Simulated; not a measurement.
Gas-phase electronic energies from the program, PBE0-D4/def2-TZVP geometries. CCSD(T)/CBS adds triple-zeta CCSD(T) − MP2 to the extrapolated MP2 energy (def2 sets, frozen cores). Functionals use def2-TZVPP. B3LYP here is the variant with VWN-RPA as its local correlation; programs differ in this. Each species was taken in one conformer, which may not be the lowest.

Reaction (formal exchange of groups at a B–Si bond): `B[SiH2]B[SiH2]C` + `CBC` → `BCBC` + `C[SiH2]B[SiH3]`

Problem. Is it downhill or uphill in electronic energy at CCSD(T)/CBS, and by how much? (Estimate.)

Solution. The program gave: Downhill: ΔE = -0.32 eV.

Problem. What do these levels give: B3LYP, HF/def2-TZVPP, SCS-MP2/def2-TZVPP, CCSD/def2-TZVPP, HF/def2-QZVPP, CCSD/CBS(def2)? (Best estimate.)

Solution. The program gave: B3LYP -0.32, HF/def2-TZVPP -0.38, SCS-MP2/def2-TZVPP -0.38, CCSD/def2-TZVPP -0.33, HF/def2-QZVPP -0.38, CCSD/CBS(def2) -0.32 eV.

Largest T1 diagnostic among the species: 0.015.

From PBE to PBE0 (25 % exact exchange), in def2-TZVPP and without D4, ΔE moves by −0.04 eV.

Wall-clock times of runs on species here (10 to 15 atoms): PBE0-D4/def2-TZVPP single point (4 runs), 3 to 4.9 s each; CCSD(T)/def2-TZVPP single point (4 runs), 39 s to 9.3 min each. They ran on 2 to 4 threads of various AMD EPYC and Arm Neoverse processors (where recorded). Some hosts were shared, and the program was a development build.
